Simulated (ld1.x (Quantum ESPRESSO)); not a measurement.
## Building the TM semilocal potential for francium (PBE, scalar-relativistic).

- Element: francium (Fr)
- Generator: ld1.x (Quantum ESPRESSO) 7.5
- Type: norm-conserving Troullier–Martins (semilocal form)
- Functional: PBE
- Relativity: scalar-relativistic
- Frozen core: [Xe] 4f14 5d10
- Valence charge: 9
- Reference configuration: 6s2 6p6 6d0 7s0.5 7p0.5
- Partial waves: 6s (bound): rc 1.75 bohr; 6d (bound, empty): rc 4.20 bohr; 6p (bound): rc 0.75 bohr
- Local potential: the p channel
- Core correction: none

Occupied shells without a wave of their own: 7p, 7s. They enter only through the test configuration that unscreens the potential.

All-electron outer shells of the reference configuration (PBE, scalar-relativistic, ld1.x):

```json
{"shell": "5p", "level (eV)": "-144.31", "outermost node (bohr)": "0.44", "outermost maximum (bohr)": "0.79"}
{"shell": "5d", "level (eV)": "-58.39", "outermost node (bohr)": "0.47", "outermost maximum (bohr)": "0.90"}
{"shell": "6s", "level (eV)": "-29.22", "outermost node (bohr)": "0.88", "outermost maximum (bohr)": "1.58"}
{"shell": "6p", "level (eV)": "-12.95", "outermost node (bohr)": "1.01", "outermost maximum (bohr)": "1.93"}
{"shell": "7s", "level (eV)": "-2.58", "outermost node (bohr)": "2.12", "outermost maximum (bohr)": "4.47"}
{"shell": "7p", "level (eV)": "-0.97", "outermost node (bohr)": "2.79", "outermost maximum (bohr)": "7.09"}
{"shell": "6d", "level (eV)": "-0.64", "outermost node (bohr)": "1.28", "outermost maximum (bohr)": "4.04"}
```

Question: Does this generation succeed?

Answer: No. ld1.x (Quantum ESPRESSO) 7.5 stopped with "run_pseudo: Errors in PS-KS equation": the pseudo-atom solver did not find the valence states with the expected number of nodes, which is the usual sign of a ghost state. The 6p radius of 0.75 bohr lies inside the outermost node of the all-electron wave at 1.01 bohr. Before that it printed "Warning: n=2, l=1 expected 0 nodes, found 1".

The calculation behind this lasted 0.76 s of wall time on one thread (processor not recorded).
